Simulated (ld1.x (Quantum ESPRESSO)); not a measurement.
BP86 TM dataset for actinium (Ac), fully relativistic all-electron reference.

ld1.x (Quantum ESPRESSO) 7.5 was run on this input:

```
&input
   title='Ac', zed=89., rel=2, dft='BP', iswitch=3,
   config='[Rn] 5f0 6d1 7s1.75 7p0', rel_dist='average',
   nld=7, rlderiv=4.40, eminld=-4.0, emaxld=5.0, deld=0.02
 /
 &inputp
   pseudotype=2, tm=.true., lloc=0,
   nlcc=.true., new_core_ps=.true., rcore=0.95,
   file_pseudopw='Ac.UPF', file_wfcaegen='ae.wfc', file_wfcncgen='nc.wfc', file_beta='beta', file_chi='chi'
 /
4
6P  2  1   6.00   0.00  2.70  2.70  0.0
6D  3  2   1.00   0.00  2.80  2.80  0.0
5F  4  3   0.00   0.00  1.35  1.35  0.0
7S  1  0   1.75   0.00  4.05  4.05  0.0
 &test
   configts(1)='5f0 6p6 6d1 7s1.75 7p0'
 /
```

Command:

```bash
ld1.x < Ac.in > Ac.out
```

Output (shortened: banner, matrices, multipoles, cross overlaps and the repeated all-electron block are left out):

```
Program LD1 v.7.5
     --------------------------- All-electron run ----------------------------

     Ac
     dirac relativistic calculation

     atomic number is 89.00
     dft =BP   lsd =0 sic =0 latt =0  beta=0.20 tr2=1.0E-14
     Exchange-correlation= BP
                           (   1   1   1   1   0   0   0)
     mesh =1289 r(mesh) = 100.62127 a.u. xmin = -7.00 dx = 0.01250
     1 Ry =  13.60569312 eV, c = 137.03599908

     n l j   nl                  e(Ry)          e(Ha)          e(eV)
     Spin orbit split results
     1 0 0.5 1S 1( 2.00)     -7857.2902     -3928.6451   -106903.8789
     2 0 0.5 2S 1( 2.00)     -1448.9626      -724.4813    -19714.1403
     2 1 0.5 2P 1( 2.00)     -1395.4094      -697.7047    -18985.5118
     2 1 1.5 2P 1( 4.00)     -1156.3540      -578.1770    -15732.9980
     3 0 0.5 3S 1( 2.00)      -361.3132      -180.6566     -4915.9159
     3 1 0.5 3P 1( 2.00)      -337.0553      -168.5276     -4585.8706
     3 1 1.5 3P 1( 4.00)      -282.4694      -141.2347     -3843.1915
     4 0 0.5 4S 1( 2.00)       -89.8307       -44.9154     -1222.2095
     4 1 0.5 4P 1( 2.00)       -79.0283       -39.5142     -1075.2352
     4 1 1.5 4P 1( 4.00)       -65.0467       -32.5233      -885.0048
     3 2 1.5 3D 1( 4.00)      -243.6951      -121.8475     -3315.6405
     3 2 2.5 3D 1( 6.00)      -232.4422      -116.2211     -3162.5367
     5 0 0.5 5S 1( 2.00)       -19.3328        -9.6664      -263.0355
     5 1 0.5 5P 1( 2.00)       -15.2722        -7.6361      -207.7890
     5 1 1.5 5P 1( 4.00)       -12.1352        -6.0676      -165.1077
     4 2 1.5 4D 1( 4.00)       -47.7373       -23.8687      -649.4992
     4 2 2.5 4D 1( 6.00)       -45.1473       -22.5736      -614.2603
     6 0 0.5 6S 1( 2.00)        -3.0732        -1.5366       -41.8133
     5 2 1.5 5D 1( 4.00)        -6.2315        -3.1158       -84.7840
     5 2 2.5 5D 1( 6.00)        -5.7779        -2.8889       -78.6122
     4 3 2.5 4F 1( 6.00)       -22.4724       -11.2362      -305.7528
     4 3 3.5 4F 1( 8.00)       -21.8201       -10.9101      -296.8777
     6 1 0.5 6P 1( 2.00)        -1.9496        -0.9748       -26.5257
     6 1 1.5 6P 1( 4.00)        -1.4559        -0.7280       -19.8090
     5 3 2.5 5F 1( 0.00)        -0.1124        -0.0562        -1.5298
     5 3 3.5 5F 1( 0.00)        -0.0818        -0.0409        -1.1128
     6 2 1.5 6D 1( 0.40)        -0.2819        -0.1409        -3.8353
     6 2 2.5 6D 1( 0.60)        -0.2527        -0.1264        -3.4387
     7 0 0.5 7S 1( 1.75)        -0.3835        -0.1918        -5.2182
     7 1 0.5 7P 1( 0.00)        -0.1952        -0.0976        -2.6565
     7 1 1.5 7P 1( 0.00)        -0.1511        -0.0755        -2.0556
     Averaged results
     1 0     1S 1( 2.00)     -7857.2902     -3928.6451   -106903.8789
     2 0     2S 1( 2.00)     -1448.9626      -724.4813    -19714.1403
     2 1     2P 1( 6.00)     -1236.0391      -618.0196    -16817.1692
     3 0     3S 1( 2.00)      -361.3132      -180.6566     -4915.9159
     3 1     3P 1( 6.00)      -300.6647      -150.3323     -4090.7512
     4 0     4S 1( 2.00)       -89.8307       -44.9154     -1222.2095
     4 1     4P 1( 6.00)       -69.7072       -34.8536      -948.4149
     3 2     3D 1(10.00)      -236.9433      -118.4717     -3223.7782
     5 0     5S 1( 2.00)       -19.3328        -9.6664      -263.0355
     5 1     5P 1( 6.00)       -13.1809        -6.5904      -179.3348
     4 2     4D 1(10.00)       -46.1833       -23.0917      -628.3558
     6 0     6S 1( 2.00)        -3.0732        -1.5366       -41.8133
     5 2     5D 1(10.00)        -5.9593        -2.9797       -81.0809
     4 3     4F 1(14.00)       -22.0997       -11.0498      -300.6813
     6 1     6P 1( 6.00)        -1.6205        -0.8102       -22.0479
     5 3     5F 1( 0.00)        -0.0949        -0.0475        -1.2915
     6 2     6D 1( 1.00)        -0.2644        -0.1322        -3.5974
     7 0     7S 1( 1.75)        -0.3835        -0.1918        -5.2182
     7 1     7P 1( 0.00)        -0.1658        -0.0829        -2.2559

     final scf error:  8.1E-15 reached in  36 iterations

     Etot =  -51577.467704 Ry,  -25788.733852 Ha, -701747.197638 eV

     Ekin =   62213.883507 Ry,   31106.941754 Ha,  846463.006991 eV
     Encl = -132252.670594 Ry,  -66126.335297 Ha,-1799389.250799 eV
     Eh   =   19367.793729 Ry,    9683.896865 Ha,  263512.257951 eV
     Exc  =    -906.474346 Ry,    -453.237173 Ha,  -12333.211781 eV

     normalization and overlap integrals

     s(1S/1S) =  1.000000  <r> =   0.0143  <r2> =    0.0003  r(max) =   0.0086
     s(2S/2S) =  1.000000  <r> =   0.0594  <r2> =    0.0042  r(max) =   0.0510
     s(2P/2P) =  1.000000  <r> =   0.0483  <r2> =    0.0029  r(max) =   0.0373
     s(2P/2P) =  1.000000  <r> =   0.0581  <r2> =    0.0041  r(max) =   0.0456
     s(3S/3S) =  1.000000  <r> =   0.1545  <r2> =    0.0275  r(max) =   0.1439
     s(3P/3P) =  1.000000  <r> =   0.1455  <r2> =    0.0248  r(max) =   0.1335
     s(3P/3P) =  1.000000  <r> =   0.1632  <r2> =    0.0310  r(max) =   0.1494
     s(4S/4S) =  1.000000  <r> =   0.3374  <r2> =    0.1287  r(max) =   0.3203
     s(4P/4P) =  1.000000  <r> =   0.3365  <r2> =    0.1290  r(max) =   0.3163
     s(4P/4P) =  1.000000  <r> =   0.3724  <r2> =    0.1575  r(max) =   0.3495
     s(3D/3D) =  1.000000  <r> =   0.1410  <r2> =    0.0233  r(max) =   0.1164
     s(3D/3D) =  1.000000  <r> =   0.1463  <r2> =    0.0250  r(max) =   0.1208
     s(5S/5S) =  1.000000  <r> =   0.7146  <r2> =    0.5711  r(max) =   0.6780
     s(5P/5P) =  1.000000  <r> =   0.7479  <r2> =    0.6283  r(max) =   0.6951
     s(5P/5P) =  1.000000  <r> =   0.8280  <r2> =    0.7698  r(max) =   0.7683
     s(4D/4D) =  1.000000  <r> =   0.3710  <r2> =    0.1587  r(max) =   0.3409
     s(4D/4D) =  1.000000  <r> =   0.3819  <r2> =    0.1680  r(max) =   0.3495
     s(6S/6S) =  1.000000  <r> =   1.6023  <r2> =    2.8689  r(max) =   1.4716
     s(5D/5D) =  1.000000  <r> =   0.9450  <r2> =    1.0159  r(max) =   0.8491
     s(5D/5D) =  1.000000  <r> =   0.9746  <r2> =    1.0806  r(max) =   0.8705
     s(4F/4F) =  1.000000  <r> =   0.3761  <r2> =    0.1666  r(max) =   0.3009
     s(4F/4F) =  1.000000  <r> =   0.3817  <r2> =    0.1714  r(max) =   0.3046
     s(6P/6P) =  1.000000  <r> =   1.8089  <r2> =    3.6811  r(max) =   1.6062
     s(6P/6P) =  1.000000  <r> =   2.0489  <r2> =    4.7314  r(max) =   1.7974
     s(5F/5F) =  1.000000  <r> =   2.0534  <r2> =    5.8424  r(max) =   1.2509
     s(5F/5F) =  1.000000  <r> =   2.2032  <r2> =    6.9326  r(max) =   1.2826
     s(6D/6D) =  1.000000  <r> =   3.3465  <r2> =   13.1898  r(max) =   2.5828
     s(6D/6D) =  1.000000  <r> =   3.5226  <r2> =   14.6265  r(max) =   2.7152
     s(7S/7S) =  1.000000  <r> =   4.2336  <r2> =   20.1231  r(max) =   3.7112
     s(7P/7P) =  1.000000  <r> =   5.3443  <r2> =   32.2701  r(max) =   4.5899
     s(7P/7P) =  1.000000  <r> =   6.0336  <r2> =   41.1803  r(max) =   5.2011

     ------------------------ End of All-electron run ------------------------

     --------------------- Generating NC pseudopotential ---------------------

      Generating local pot.: lloc=0, matching radius rcloc =   4.0500

      Computing core charge for nlcc:

       r > 0.95 : true rho core
      Core charge pseudized with two Bessel functions
      Integrated core pseudo-charge :  31.19

     Fully relativistic calculation: |psi|^2

     Wfc 6P LC norm =  0.99981043 SC norm =  0.00018956 missing  0.00000001

     Wfc 6P LC norm =  0.99985157 SC norm =  0.00014836 missing  0.00000007

     Wfc 6D LC norm =  0.99994522 SC norm =  0.00005475 missing  0.00000002

     Wfc 6D LC norm =  0.99995087 SC norm =  0.00004720 missing  0.00000193

     Wfc 5F LC norm =  0.99982251 SC norm =  0.00017748 missing  0.00000001

     Wfc 5F LC norm =  0.99983665 SC norm =  0.00016255 missing  0.00000080

      Wfc   6P  rcut= 2.681  Using Troullier-Martins method

      Wfc   6P  rcut= 2.681  Using Troullier-Martins method

      Wfc   6D  rcut= 2.819  Using Troullier-Martins method

      Wfc   6D  rcut= 2.819  Using Troullier-Martins method

      Wfc   5F  rcut= 1.365  Using Troullier-Martins method

      Wfc   5F  rcut= 1.365  Using Troullier-Martins method

     ------------------- End of pseudopotential generation -------------------

     Computing logarithmic derivative in   4.39353
     Computing logarithmic derivative in   4.39353
     Computing the partial wave expansion
       no projector for channel:   0
     R is outside the sphere for l=    1 j= 0.50
     R is outside the sphere for l=    1 j= 1.50
     R is outside the sphere for l=    2 j= 1.50
     R is outside the sphere for l=    2 j= 2.50
     R is outside the sphere for l=    3 j= 2.50
     R is outside the sphere for l=    3 j= 3.50

     ---------------------- Testing the pseudopotential ----------------------

     Ac
     dirac relativistic calculation

     atomic number is 89.00   valence charge is  9.00
     dft =BP   lsd =0 sic =0 latt =0  beta=0.20 tr2=1.0E-14
     mesh =1289 r(mesh) = 100.62127 xmin = -7.00 dx = 0.01250

     n l  j  nl             e AE (Ry)       e PS (Ry)    De AE-PS (Ry)
     4 3 2.5 5F   1( 0.00)       -0.11244       -0.11228       -0.00016
     4 3 3.5 5F   1( 0.00)       -0.08179       -0.08177       -0.00002
     2 1 0.5 6P   1( 2.00)       -1.94960       -1.94960       -0.00000
     2 1 1.5 6P   1( 4.00)       -1.45594       -1.45594        0.00000
     3 2 1.5 6D   1( 0.40)       -0.28189       -0.28189       -0.00000
     3 2 2.5 6D   1( 0.60)       -0.25274       -0.25274        0.00000
     1 0 0.5 7S   1( 1.75)       -0.38353       -0.38353        0.00000
     3 1 0.5 7P   1( 0.00)       -0.19525       -0.15869       -0.03655  !
     3 1 1.5 7P   1( 0.00)       -0.15108       -0.13400       -0.01708  !

     eps = 4.3E-16  iter =  9

     Etot =  -51577.467704 Ry,  -25788.733852 Ha, -701747.197638 eV
     Etotps =  -121.592466 Ry,     -60.796233 Ha,   -1654.349772 eV

     Ekin =      10.249140 Ry,       5.124570 Ha,     139.446650 eV
     Encl =     -45.720134 Ry,     -22.860067 Ha,    -622.054113 eV
     Ehrt =      27.402284 Ry,      13.701142 Ha,     372.827064 eV
     Ecxc =     -92.376280 Ry,     -46.188140 Ha,   -1256.843321 eV
     (Ecc =     -84.547993 Ry,     -42.273997 Ha,   -1150.334050 eV)
     Epseu=     -21.147475 Ry,     -10.573737 Ha,    -287.726052 eV

     ---------------------- End of pseudopotential test ----------------------
```

Generation and configuration tests took about 3.6 s on one core of a shared server CPU.

Transferability test of the new file with ld1.x, input:

```
&input
   title='Ac', zed=89., rel=2, dft='BP', iswitch=2,
   config='[Rn] 5f0 6d1 7s1.75 7p0', rel_dist='average'
 /
 &test
   file_pseudo='Ac.UPF', nconf=8,
   configts(1)='5f0 6p6 6d1 7s1.75 7p0',
   configts(2)='5f0 6p6 6d1 7s2 7p0',
   configts(3)='5f0 6p6 6d1 7s1 7p0',
   configts(4)='5f0 6p6 6d1 7s0 7p0',
   configts(5)='5f0 6p6 6d1 7s1.5 7p0',
   configts(6)='5f0 6p6 6d1 7s0 7p2',
   configts(7)='5f0 6p6 6d1.5 7s1.5 7p0',
   configts(8)='5f0 6p6 6d1 7s1 7p1'
 /
```

```bash
ld1.x < Ac.test.in > Ac.test.out
```

Pseudopotential blocks of its output, shortened (energy terms left out; the distinct warnings before each block abridged to one line each):

```
     ---------------------- Testing the pseudopotential ----------------------

     n l  j  nl             e AE (Ry)       e PS (Ry)    De AE-PS (Ry)
     4 3 2.5 5F   1( 0.00)       -0.11244       -0.11228       -0.00016
     4 3 3.5 5F   1( 0.00)       -0.08179       -0.08177       -0.00002
     2 1 0.5 6P   1( 2.00)       -1.94960       -1.94960        0.00000
     2 1 1.5 6P   1( 4.00)       -1.45594       -1.45594        0.00000
     3 2 1.5 6D   1( 0.40)       -0.28189       -0.28189       -0.00000
     3 2 2.5 6D   1( 0.60)       -0.25274       -0.25274        0.00000
     1 0 0.5 7S   1( 1.75)       -0.38353       -0.38353        0.00000
     3 1 0.5 7P   1( 0.00)       -0.19525       -0.15869       -0.03655  !
     3 1 1.5 7P   1( 0.00)       -0.15108       -0.13400       -0.01708  !

     eps = 1.9E-15  iter =  9

     Etot =  -51577.467704 Ry,  -25788.733852 Ha, -701747.197643 eV
     Etotps =  -121.592466 Ry,     -60.796233 Ha,   -1654.349778 eV

     ---------------------- End of pseudopotential test ----------------------

          ---------------------- Testing the pseudopotential ----------------------

     n l  j  nl             e AE (Ry)       e PS (Ry)    De AE-PS (Ry)
     4 3 2.5 5F   1( 0.00)       -0.01573       -0.01667        0.00094
     4 3 3.5 5F   1( 0.00)       -3.25642       -0.97693       -2.27950  !
     2 1 0.5 6P   1( 2.00)       -1.85045       -1.85153        0.00107
     2 1 1.5 6P   1( 4.00)       -1.35713       -1.35796        0.00083
     3 2 1.5 6D   1( 0.40)       -0.19083       -0.19103        0.00020
     3 2 2.5 6D   1( 0.60)       -0.16314       -0.16330        0.00016
     1 0 0.5 7S   1( 2.00)       -0.29970       -0.29968       -0.00001
     3 1 0.5 7P   1( 0.00)       -0.12193       -0.09080       -0.03114  !
     3 1 1.5 7P   1( 0.00)       -0.08369       -0.06984       -0.01385  !

     eps = 8.6E-16  iter =  9

     Etot =  -51577.553047 Ry,  -25788.776523 Ha, -701748.358786 eV
     Etotps =  -121.677803 Ry,     -60.838902 Ha,   -1655.510851 eV
     dEtot_ae =      -0.085342 Ry
     dEtot_ps =      -0.085337 Ry,   Delta E=      -0.000005 Ry

     ---------------------- End of pseudopotential test ----------------------

          ---------------------- Testing the pseudopotential ----------------------

     n l  j  nl             e AE (Ry)       e PS (Ry)    De AE-PS (Ry)
     4 3 2.5 5F   1( 0.00)       -0.43159       -0.42728       -0.00430
     4 3 3.5 5F   1( 0.00)       -0.39889       -0.39495       -0.00394
     2 1 0.5 6P   1( 2.00)       -2.27559       -2.27193       -0.00366
     2 1 1.5 6P   1( 4.00)       -1.77990       -1.77713       -0.00277
     3 2 1.5 6D   1( 0.40)       -0.57798       -0.57725       -0.00072
     3 2 2.5 6D   1( 0.60)       -0.54438       -0.54379       -0.00059
     1 0 0.5 7S   1( 1.00)       -0.65110       -0.65129        0.00018
     3 1 0.5 7P   1( 0.00)       -0.43224       -0.37837       -0.05387  !
     3 1 1.5 7P   1( 0.00)       -0.37109       -0.34344       -0.02766  !

     eps = 3.7E-16  iter =  9

     Etot =  -51577.081000 Ry,  -25788.540500 Ha, -701741.936268 eV
     Etotps =  -121.205716 Ry,     -60.602858 Ha,   -1649.087779 eV
     dEtot_ae =       0.386704 Ry
     dEtot_ps =       0.386750 Ry,   Delta E=      -0.000046 Ry

     ---------------------- End of pseudopotential test ----------------------

          Warning: n=2, l=1 expected 0 nodes, found 1
     ---------------------- Testing the pseudopotential ----------------------

     n l  j  nl             e AE (Ry)       e PS (Ry)    De AE-PS (Ry)
     4 3 2.5 5F   1( 0.00)       -0.90944       -0.89908       -0.01036  !
     4 3 3.5 5F   1( 0.00)       -0.87445       -0.86468       -0.00977  !
     2 1 0.5 6P   1( 2.00)       -2.76276       -2.75477       -0.00800  !
     2 1 1.5 6P   1( 4.00)       -2.26191       -2.25620       -0.00572  !
     3 2 1.5 6D   1( 0.40)       -1.01035       -1.00943       -0.00092
     3 2 2.5 6D   1( 0.60)       -0.96981       -0.96922       -0.00060
     1 0 0.5 7S   1( 0.00)       -1.02384       -1.02641        0.00257
     3 1 0.5 7P   1( 0.00)       -0.76125       -0.67981       -0.08144  !
     3 1 1.5 7P   1( 0.00)       -0.67700       -0.63288       -0.04413  !

     eps = 1.1E-15  iter =  7

     Etot =  -51576.243107 Ry,  -25788.121553 Ha, -701730.536149 eV
     Etotps =  -120.366868 Ry,     -60.183434 Ha,   -1637.674674 eV
     dEtot_ae =       1.224597 Ry
     dEtot_ps =       1.225598 Ry,   Delta E=      -0.001000 Ry

     ---------------------- End of pseudopotential test ----------------------

          ---------------------- Testing the pseudopotential ----------------------

     n l  j  nl             e AE (Ry)       e PS (Ry)    De AE-PS (Ry)
     4 3 2.5 5F   1( 0.00)       -0.21435       -0.21294       -0.00141
     4 3 3.5 5F   1( 0.00)       -0.18292       -0.18173       -0.00119
     2 1 0.5 6P   1( 2.00)       -2.05383       -2.05267       -0.00116
     2 1 1.5 6P   1( 4.00)       -1.55965       -1.55876       -0.00089
     3 2 1.5 6D   1( 0.40)       -0.37707       -0.37683       -0.00023
     3 2 2.5 6D   1( 0.60)       -0.34646       -0.34627       -0.00019
     1 0 0.5 7S   1( 1.50)       -0.47035       -0.47037        0.00002
     3 1 0.5 7P   1( 0.00)       -0.27178       -0.22968       -0.04210  !
     3 1 1.5 7P   1( 0.00)       -0.22188       -0.20145       -0.02043  !

     eps = 2.1E-15  iter =  9

     Etot =  -51577.361016 Ry,  -25788.680508 Ha, -701745.746076 eV
     Etotps =  -121.485783 Ry,     -60.742891 Ha,   -1652.898276 eV
     dEtot_ae =       0.106688 Ry
     dEtot_ps =       0.106683 Ry,   Delta E=       0.000005 Ry

     ---------------------- End of pseudopotential test ----------------------

          ---------------------- Testing the pseudopotential ----------------------

     n l  j  nl             e AE (Ry)       e PS (Ry)    De AE-PS (Ry)
     4 3 2.5 5F   1( 0.00)       -0.18124       -0.21962        0.03839  !
     4 3 3.5 5F   1( 0.00)       -0.14845       -0.18685        0.03840  !
     2 1 0.5 6P   1( 2.00)       -2.02718       -2.06940        0.04222  !
     2 1 1.5 6P   1( 4.00)       -1.52925       -1.57214        0.04289  !
     3 2 1.5 6D   1( 0.40)       -0.32136       -0.35733        0.03597  !
     3 2 2.5 6D   1( 0.60)       -0.28847       -0.32323        0.03476  !
     1 0 0.5 7S   1( 0.00)       -0.39927       -0.42676        0.02749  !
     3 1 0.5 7P   1( 0.67)       -0.20463       -0.18411       -0.02052  !
     3 1 1.5 7P   1( 1.33)       -0.15964       -0.15870       -0.00094

     eps = 2.2E-15  iter = 12

     Etot =  -51577.126274 Ry,  -25788.563137 Ha, -701742.552252 eV
     Etotps =  -121.197963 Ry,     -60.598981 Ha,   -1648.982286 eV
     dEtot_ae =       0.341430 Ry
     dEtot_ps =       0.394503 Ry,   Delta E=      -0.053073 Ry

     ---------------------- End of pseudopotential test ----------------------

          ---------------------- Testing the pseudopotential ----------------------

     n l  j  nl             e AE (Ry)       e PS (Ry)    De AE-PS (Ry)
     4 3 2.5 5F   1( 0.00)       -4.32413       -1.29724       -3.02689  !
     4 3 3.5 5F   1( 0.00)       -4.28418       -1.28525       -2.99893  !
     2 1 0.5 6P   1( 2.00)       -1.82132       -1.81855       -0.00277
     2 1 1.5 6P   1( 4.00)       -1.33029       -1.32806       -0.00223
     3 2 1.5 6D   1( 0.60)       -0.17467       -0.17417       -0.00050
     3 2 2.5 6D   1( 0.90)       -0.14819       -0.14781       -0.00038
     1 0 0.5 7S   1( 1.50)       -0.28881       -0.28921        0.00039
     3 1 0.5 7P   1( 0.00)       -0.11590       -0.08714       -0.02876  !
     3 1 1.5 7P   1( 0.00)       -0.07982       -0.06723       -0.01259  !

     eps = 8.0E-15  iter = 12

     Etot =  -51577.489132 Ry,  -25788.744566 Ha, -701747.489184 eV
     Etotps =  -121.613732 Ry,     -60.806866 Ha,   -1654.639121 eV
     dEtot_ae =      -0.021428 Ry
     dEtot_ps =      -0.021266 Ry,   Delta E=      -0.000162 Ry

     ---------------------- End of pseudopotential test ----------------------

          ---------------------- Testing the pseudopotential ----------------------

     n l  j  nl             e AE (Ry)       e PS (Ry)    De AE-PS (Ry)
     4 3 2.5 5F   1( 0.00)       -0.10189       -0.12108        0.01919  !
     4 3 3.5 5F   1( 0.00)       -0.07043       -0.08964        0.01921  !
     2 1 0.5 6P   1( 2.00)       -1.94267       -1.96365        0.02097  !
     2 1 1.5 6P   1( 4.00)       -1.44723       -1.46860        0.02137  !
     3 2 1.5 6D   1( 0.40)       -0.26005       -0.27834        0.01829  !
     3 2 2.5 6D   1( 0.60)       -0.22973       -0.24743        0.01770  !
     1 0 0.5 7S   1( 1.00)       -0.35377       -0.36833        0.01456  !
     3 1 0.5 7P   1( 0.33)       -0.16794       -0.14394       -0.02400  !
     3 1 1.5 7P   1( 0.67)       -0.12690       -0.12131       -0.00559  !

     eps = 5.7E-15  iter = 19

     Etot =  -51577.345273 Ry,  -25788.672636 Ha, -701745.531879 eV
     Etotps =  -121.447615 Ry,     -60.723807 Ha,   -1652.378977 eV
     dEtot_ae =       0.122431 Ry
     dEtot_ps =       0.144851 Ry,   Delta E=      -0.022420 Ry

     ---------------------- End of pseudopotential test ----------------------
```
